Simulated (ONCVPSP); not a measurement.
# Building the ONCV potential for Pu (LDA (Perdew-Wang 92), fully relativistic).

| Property | Result |
| --- | --- |
| Element | plutonium (Pu) |
| Generator | ONCVPSP 4.0.1 |
| Type | optimised norm-conserving Vanderbilt (ONCV) |
| Functional | LDA (Perdew-Wang 92) |
| Relativity | fully relativistic |
| Frozen core | [Xe] 4f14 5d10 |
| Valence charge | 16 |
| Reference configuration | 5f6 6s2 6p6 (charge +2) |
| Partial waves | 6s: rc 2.30 bohr, ncon 4, nbas 8, qcut 6.5 1/bohr, 3 projectors, debl 2.5 Ha; 6p: rc 2.75 bohr, ncon 3, nbas 6, qcut 5.8 1/bohr, 1 projector; d scattering state at 0.02 Ha: rc 2.80 bohr, ncon 4, nbas 8, qcut 3.4 1/bohr, 2 projectors, debl 3.5 Ha; 5f: rc 1.10 bohr, ncon 5, nbas 8, qcut 11 1/bohr, local |
| Local potential | the f channel |
| Core correction | Teter function, fcfact 2.5, rcfact 1.15 |

Open shells are filled in proportion to 2j + 1.

In the s channel the program set the typed energies aside and used -2.294, 0.050, 2.550 Ha. In the d channel the program set the typed energies aside and used 0.050, 3.550 Ha (j = l + 1/2; the other j can differ).

All-electron outer shells of the reference configuration (LDA (PZ), scalar-relativistic, ld1.x):

```
shell  level (eV)  outermost node (bohr)  outermost maximum (bohr)
   6p      -35.98                   0.85                      1.56
   5f      -15.45                   0.42                      0.99
```

Does the generator finish with these settings?

Yes, a potential is produced.

Estimate the cutoffs (Ha) at which the residual kinetic energy of the hardest occupied pseudo-wave falls to 1 and 0.1 mHa per electron.

98 Ha and 190 Ha.

Does the potential have ghost states?

Ghosts flagged at negative energy: s at -496.4 eV, p3/2 at -193.5 eV, p1/2 at -147.7 eV; GHOST(+) flagged for d5/2 at 57.1 eV, d3/2 at 70.9 eV, s at 283.3 eV. A true bound ghost makes a file unfit for plane-wave use.

Which valence shell sets the plane-wave cutoff?

5f: 98 Ha for 1 mHa per electron, against 13 Ha for 6s.

Tests: 5f6 6s2 6p6 7s2; 5f6 6s2 6p6 7s1; 5f5 6s2 6p6; 5f4 6s2 6p6. Which has the largest error in its energy relative to the reference configuration, and how large is it?

5f4 6s2 6p6, with +168 meV (all-electron minus pseudo) on +57.26 eV.

Time and hardware: the ONCVPSP run behind this took 7 s (wall time) on one thread (processor not recorded).
